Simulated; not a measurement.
Hs7+, configuration [Rn] 5f14 6d1.

Calculated with a radial shooting solver on a logarithmic mesh with Libxc functionals: Dirac Kohn-Sham, BLYP, spin-unpolarised, spherical densities, finite nucleus; open shells are shared between the two j in proportion to 2j + 1; Fermi nuclear charge, rms radius 5.97 fm (estimated from 0.836 A^(1/3) + 0.57 fm).

Energy parts (hartree):
total: -42852.4343
kinetic: 58838.6896
electron-nucleus: -116185.6699
Hartree: 15146.0128
exchange-correlation: -651.4667

Orbitals (lengths in bohr, moments of r in powers of bohr; <r^-3> diverges for s and p1/2):
| orbital | occ. | eigenvalue (hartree) | <r^-3> | <1/r> |
|---|---|---|---|---|
| 1s1/2 | 2 | -6378.765 | - | 169.8 |
| 2s1/2 | 2 | -1275.746 | - | 44.91 |
| 2p1/2 | 2 | -1240.931 | - | 45.30 |
| 2p3/2 | 4 | -916.2925 | 64360 | 27.52 |
| 3s1/2 | 2 | -340.4016 | - | 15.89 |
| 3p1/2 | 2 | -323.5600 | - | 15.89 |
| 3p3/2 | 4 | -245.7359 | 17180 | 11.16 |
| 3d3/2 | 4 | -219.2861 | 3106 | 11.06 |
| 3d5/2 | 6 | -205.3803 | 2133 | 10.30 |
| 4s1/2 | 2 | -97.28781 | - | 6.784 |
| 4p1/2 | 2 | -89.15634 | - | 6.699 |
| 4p3/2 | 4 | -67.31872 | 4945 | 5.086 |
| 4d3/2 | 4 | -54.60356 | 868.0 | 4.918 |
| 4d5/2 | 6 | -50.94192 | 575.8 | 4.647 |
| 4f5/2 | 6 | -34.21300 | 154.6 | 4.428 |
| 4f7/2 | 8 | -33.15283 | 141.0 | 4.327 |
| 5s1/2 | 2 | -26.52959 | - | 3.120 |
| 5p1/2 | 2 | -22.97957 | - | 3.015 |
| 5p3/2 | 4 | -16.91914 | 1363 | 2.389 |
| 5d3/2 | 4 | -11.73746 | 212.6 | 2.179 |
| 5d5/2 | 6 | -10.86218 | 137.9 | 2.068 |
| 6s1/2 | 2 | -7.01790 | - | 1.362 |
| 6p1/2 | 2 | -5.80156 | - | 1.254 |
| 5f5/2 | 6 | -4.87602 | 25.45 | 1.662 |
| 5f7/2 | 8 | -4.70806 | 22.73 | 1.620 |
| 6p3/2 | 4 | -4.59664 | 261.5 | 1.007 |
| 6d3/2 | 0.4 | -3.12945 | 30.39 | 0.8138 |
| 6d5/2 | 0.6 | -3.00529 | 19.68 | 0.7778 |
| 7s1/2 | 0 | -2.80822 | - | 0.6292 |
| 7p1/2 | 0 | -2.42806 | - | 0.5750 |
| 7p3/2 | 0 | -2.12344 | 71.86 | 0.5009 |

The highest occupied level is 6d5/2 at -81.778 eV. For comparison, the ionisation energy in NIST's Atomic Spectra Database is 91.7 eV (semi-empirical). In exact Kohn-Sham theory the highest level is minus the ionisation energy, but local and semilocal functionals leave it too shallow, through self-interaction and a potential that decays too fast; potentials with the right tail come closer. Summed over all electrons, <r^2> = 35.88 bohr^2, which gives a Langevin (diamagnetic) susceptibility term of -28.4 x 10^-6 cm^3/mol.

Beside tabulated values, note that spin-unpolarised runs miss the spin-polarisation part of the exchange energy of open shells.

The calculation behind this took 0.23 s of wall time on one thread (processor not recorded).
